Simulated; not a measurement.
System: C4H8, charge 0, singlet. C4H8 (SMILES C(=C)CC).
B3LYP-D3(BJ)/def2-TZVP minimum from the program:
```
C
H 1 1.0930
H 1 1.0958 2 106.70
C 1 1.4976 2 109.53 3 -117.97
C 4 1.3267 1 125.34 2 -3.17
H 5 1.0825 4 121.76 1 -179.40
H 5 1.0846 6 116.82 4 179.85
H 4 1.0881 5 118.95 6 -0.39
C 1 1.5323 2 110.02 3 117.85
H 9 1.0914 1 110.81 2 60.95
H 9 1.0914 10 108.23 1 122.00
H 9 1.0923 10 107.72 11 116.35
```
Charge 0, spin multiplicity 1.

Property: atomisation energy (electronic, to ground-state atoms), in kJ/mol. Radicals and triplets start from unrestricted determinants; spin-orbit coupling is neglected. CBS(X,Y): correlation extrapolated as X^-3, Hartree-Fock from the larger set. A bracket is a step between two methods taken in the basis named. Functionals run without relativity, which enters their misses. Double hybrids freeze cores in their MP2 part. 'core' is core correlation in cc-pwCVTZ, 'X2C' scalar relativity in cc-pVTZ-DK, both at CCSD(T). Where a partner has so few electrons that a lower coupled-cluster level is exact, that level stands in.

CCSD(T)/CBS(cc-pVTZ,cc-pVQZ) + [CCSDT(Q) - CCSD(T)]/cc-pVDZ + core + X2C gives 4840.6 kJ/mol.

**Question.** How far off this value is PBE/def2-TZVPD, in which direction, and which of these levels come nearer: r2SCAN/def2-TZVPD, B3LYP/def2-TZVPD, PBE0/def2-TZVPD, wB97M-V/def2-TZVPD, B2PLYP/def2-TZVPD, CCSD(T)/CBS(cc-pVTZ,cc-pVQZ) + core + X2C?

**Answer.** PBE gives 4897.8 kJ/mol, 57.2 kJ/mol above it. Differences of the others: r2SCAN/def2-TZVPD -13.4; B3LYP/def2-TZVPD -34.1; PBE0/def2-TZVPD 2.3; wB97M-V/def2-TZVPD -8.6; B2PLYP/def2-TZVPD -66.3; CCSD(T)/CBS(cc-pVTZ,cc-pVQZ) + core + X2C -2.2 kJ/mol. Nearer than PBE: r2SCAN/def2-TZVPD, B3LYP/def2-TZVPD, PBE0/def2-TZVPD, wB97M-V/def2-TZVPD, CCSD(T)/CBS(cc-pVTZ,cc-pVQZ) + core + X2C.
